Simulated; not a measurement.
Born–Oppenheimer molecular dynamics of CH2BNO2 (7 atoms, charge 0, multiplicity 1). It starts at the highest image of a converged band. Of that band: The profile has 2 maxima (images 1, 6) with wells between them (image 2): this band takes more than one step, which may be the mechanism or a detour left from its start path. Neighbouring images differ by up to 1.6 eV, so the band resolves the path poorly. A vibrational analysis at the climbing image gives one clearly imaginary mode, 1621i cm⁻¹: a first-order saddle point.

The calculation used UKS B3LYP-D4/def2-SVP.

| Property | Result |
| --- | --- |
| ensemble | NVE (velocity Verlet) |
| time step | 0.5 fs |
| steps asked | 200 |
| starting velocities drawn for | 100 K |
| seed | 9304 |

First frame:

```xyz
7
Properties=species:S:1:pos:R:3
O -0.527 -2.397 0.828
C -0.142 -1.364 0.388
N 0.729 -0.315 0.671
B 0.026 -0.156 -0.526
O 0.120 1.292 -0.787
H 0.553 1.073 0.311
H -0.698 1.799 -0.930
```

Q: How far do the bonds stretch over the last three quarters of this one trajectory? (Pairs bonded in most of those frames.)

A: 
```json
{"bond": "O1–C2", "mean (Å)": "1.181", "spread (Å)": "0.036", "shortest": "1.11", "longest": "1.23"}
{"bond": "C2–N3", "mean (Å)": "1.828", "spread (Å)": "0.490", "shortest": "1.38", "longest": "3.04"}
{"bond": "C2–B4", "mean (Å)": "1.618", "spread (Å)": "0.228", "shortest": "1.38", "longest": "2.38"}
{"bond": "N3–B4", "mean (Å)": "1.421", "spread (Å)": "0.093", "shortest": "1.25", "longest": "1.62"}
{"bond": "N3–H6", "mean (Å)": "1.059", "spread (Å)": "0.097", "shortest": "0.90", "longest": "1.24"}
{"bond": "B4–O5", "mean (Å)": "1.377", "spread (Å)": "0.059", "shortest": "1.27", "longest": "1.47"}
{"bond": "O5–H7", "mean (Å)": "0.977", "spread (Å)": "0.026", "shortest": "0.93", "longest": "1.01"}
```

Mean temperature of the second half: 2997 K. The conserved energy stayed within 1.4 meV per atom of its start (net change -0.2 meV per atom), so the integration is sound. The system heated up, since it started high on the potential surface and ran downhill. A run of 0.1 ps of so small a system gives no equilibrium averages. The orbitals stay closed-shell, which can raise the energy where a bond breaks towards radicals; this wasn't checked here.

The run took 7.2 min on 2 threads of AMD EPYC 7R43 64-Core Processor (Zen 3), on a shared host, peak memory 0.23 GiB.
